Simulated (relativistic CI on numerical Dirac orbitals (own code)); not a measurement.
# Forbidden transitions in Fm³¹⁺

These numbers are calculated, not measured: Dirac-Coulomb-Breit CI, KLI orbitals optimised for each configuration, QED by a radiative potential, unscaled Slater integrals (own radial code, finite nucleus).

Configurations in the expansion (outside the closed core [Kr] 4d10 4f14): 5s2 5p6 5d, 5s2 5p6 5f, 5s2 5p5 5d2, 5s2 5p6 5g, 5s2 5p6 6s, 5s 5p6 5d2, 5s2 5p5 5d 5f, 5s2 5p6 6p, 5s2 5p5 5d 5g, 5s 5p6 5d 5f, 5s2 5p6 6d, 5s2 5p5 5d 6s, 5p6 5d3, 5p5 5d4, 5p5 5d3 5f. Double excitations out of closed p, d and f shells are left out; levels of such configurations are missing from the list, as are those of other unlisted configurations, and high levels can miss mixing partners. These lack a partner that the ground configuration has and come out too high: 5s2 5p5 5d 5g, 5s2 5p5 5d 6s.

| λ vac (Å) | Lower | Upper | Type | A (s⁻¹) | log gf |
| --- | --- | --- | --- | --- | --- |
| 56.836 | 5s2 5p5 5d2 4D°_5/2 [8] | 5s2 5p5 5d 6s 4F°_9/2 [140] | E2 | 1.68e+07 | -4.09 |
| 57.205 | 5s2 5p5 5d2 4F°_5/2 [5] | 5s2 5p5 5d 6s 2F°_7/2 [122] | E2 | 2.51e+07 | -4.01 |
| 57.438 | 5s2 5p5 5d2 4G°_9/2 [9] | 5s2 5p5 5d 6s 4F°_9/2 [140] | E2 | 2.93e+07 | -3.84 |
| 57.468 | 5s2 5p6 5d 2D_3/2 [1] | 5s2 5p6 6s 2S_1/2 [34] | E2 | 1.01e+08 | -4.00 |
| 57.518 | 5s2 5p5 5d2 2G°_7/2 [6] | 5s2 5p5 5d 6s 2F°_7/2 [122] | E2 | 4.46e+07 | -3.75 |
| 57.544 | 5s2 5p5 5d2 4F°_7/2 [10] | 5s2 5p5 5d 6s 4F°_9/2 [140] | E2 | 2.91e+07 | -3.84 |
| 58.025 | 5s2 5p5 5d2 4P°_5/2 [12] | 5s2 5p5 5d 6s 4F°_9/2 [140] | E2 | 9.46e+06 | -4.32 |
| 58.258 | 5s2 5p5 5d2 2H°_11/2 [13] | 5s2 5p5 5d 6s 4F°_9/2 [140] | E2 | 2.95e+07 | -3.82 |
| 63.257 | 5s2 5p5 5d2 2H°_11/2 [13] | 5s2 5p5 5d 6s 2F°_7/2 [122] | E2 | 5.31e+07 | -3.59 |
| 63.325 | 5s2 5p5 5d2 4G°_11/2 [22] | 5s2 5p5 5d 6s 4F°_9/2 [140] | E2 | 4.41e+07 | -3.58 |
| 63.355 | 5s2 5p6 5d 2D_5/2 [2] | 5s2 5p6 6s 2S_1/2 [34] | E2 | 1.09e+08 | -3.88 |
| 64.149 | 5s2 5p5 5d2 2F°_7/2 [24] | 5s2 5p5 5d 6s 4F°_9/2 [140] | E2 | 6.41e+06 | -4.40 |
| 64.492 | 5s2 5p5 5d2 4F°_9/2 [26] | 5s2 5p5 5d 6s 4F°_9/2 [140] | E2 | 7.87e+06 | -4.31 |
| 101.34 | 5s2 5p5 5d 5f 4I_15/2 [86] | 5s2 5p5 5d 5f 2I_13/2 [181] | M1 | 8.16e+06 | -3.75 |
| 103.06 | 5s2 5p5 5d2 4G°_11/2 [22] | 5s2 5p5 5d2 2G°_9/2 [48] | M1 | 8.35e+06 | -3.88 |
| 105.15 | 5s2 5p5 5d2 2H°_11/2 [13] | 5s2 5p5 5d2 2H°_9/2 [43] | E2 | 8.05e+05 | -4.87 |
| 105.15 | 5s2 5p5 5d2 2H°_11/2 [13] | 5s2 5p5 5d2 2H°_9/2 [43] | M1 | 8.09e+06 | -3.87 |
| 106.19 | 5s2 5p5 5d2 4F°_9/2 [26] | 5s2 5p5 5d2 2G°_9/2 [48] | E2 | 1.11e+06 | -4.73 |
| 106.19 | 5s2 5p5 5d2 4F°_9/2 [26] | 5s2 5p5 5d2 2G°_9/2 [48] | M1 | 4.01e+06 | -4.17 |
| 110.64 | 5s2 5p5 5d2 2G°_9/2 [19] | 5s2 5p5 5d2 2H°_9/2 [43] | M1 | 3.63e+06 | -4.18 |

Terms are leading LS components. Brackets give the number of a level in order of energy, since labels repeat. The list gives strong lines, with weight on those to low levels, among the lowest 200 of 1745 levels, so that lines to higher ones, which can be the strongest, are missing. Levels whose partners in the same complex of configurations lie outside the list can be far off, and so can their lines. Rates are taken at the computed energies, electric ones in the length gauge.

At this charge energies of transitions that change n are usually good to better than 1 %, and those within a shell (Δn = 0) to a few per cent.

LS names give the leading component of a level, which can be under half, so a name can repeat, a term be missing and a line seem to break the LS rules.

Time and hardware: the run behind this took 3.3 s of wall time on one thread of Arm Neoverse N1. The host was shared with other jobs, which can slow a run.
